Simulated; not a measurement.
`CN(C)[SiH2]S` → `CC(S)N[SiH3]`  (isomerisation)

Program: an electronic-structure code. Geometries: PBE0-D4/def2-TZVP. ΔE: electronic, gas phase. CBS: MP2 limit from def2 TZ/QZ plus the TZ coupled-cluster correction, frozen cores. Functionals use def2-TZVPP. One conformer a species, not always the lowest.

`CN(C)[SiH2]S`:

Z-matrix (Å, degrees):
```
C
N 1 1.444
H 1 1.097 2 110.3
H 1 1.092 2 110.5 3 -119.1
H 1 1.099 2 112.4 3 120.4
C 2 1.443 1 113.6 3 -58.4
Si 2 1.709 1 120.4 3 145.0
H 6 1.097 2 110.4 1 59.2
H 6 1.092 2 110.5 1 178.2
H 6 1.100 2 112.5 1 -60.9
S 7 2.153 2 117.3 1 69.6
H 7 1.483 2 106.5 1 -168.3
H 7 1.482 2 108.8 1 -45.6
H 11 1.344 7 94.8 2 70.2
```

`CC(S)N[SiH3]`:

Cartesian coordinates in Å:
```
C -0.495 0.244 -1.949
C 0.152 -0.225 -0.661
S 0.079 -2.075 -0.688
N -0.451 0.376 0.490
Si 0.378 0.583 1.987
H -0.007 -0.196 -2.820
H -0.429 1.332 -2.014
H -1.551 -0.039 -1.970
H 1.212 0.043 -0.668
H 0.693 -2.261 0.492
H -1.451 0.235 0.523
H 1.642 1.316 1.718
H 0.746 -0.691 2.678
H -0.516 1.359 2.882
```

```
             level  ΔE (eV)
           PBE0-D4     0.78
            B2PLYP     0.77
               PBE     0.77
    MP2/def2-TZVPP     0.75
SCS-MP2/def2-TZVPP     0.74
     HF/def2-QZVPP     0.79
SCS-MP2/def2-QZVPP     0.74
    CCSD/CBS(def2)     0.75
```

What does CCSD(T)/CBS give? (An estimate is asked.)

The calculation gave: +0.74 eV. The listed levels differ from it by 0.04, 0.03, 0.03, 0.01, 0.00, 0.05, 0.00, 0.01 eV.

Largest T1 diagnostic among the species: 0.011.

In def2-TZVPP, CCSD(T) changes the Hartree–Fock value by −0.05 eV (the triples alone add −0.01 eV) and MP2 changes it by −0.04 eV.

CCSD(T)/CBS has its own doubt, a few kJ/mol and more with outer-core shells, so smaller differences from it don't rank the levels.

Wall times of runs on species here (14 atoms): PBE0-D4/def2-TZVPP single point (2 runs), 3.8 to 4 s each; PBE0-D4/def2-TZVP relaxation (2 runs), 29 to 31 s each; MP2/def2-QZVPP single point (2 runs), 30 to 34 s each; CCSD(T)/def2-TZVPP single point (2 runs), 9 to 14 min each. They ran on 4 threads of AMD EPYC 7B13 or Arm Neoverse V2. The hosts were shared with other jobs. The program was a development build.
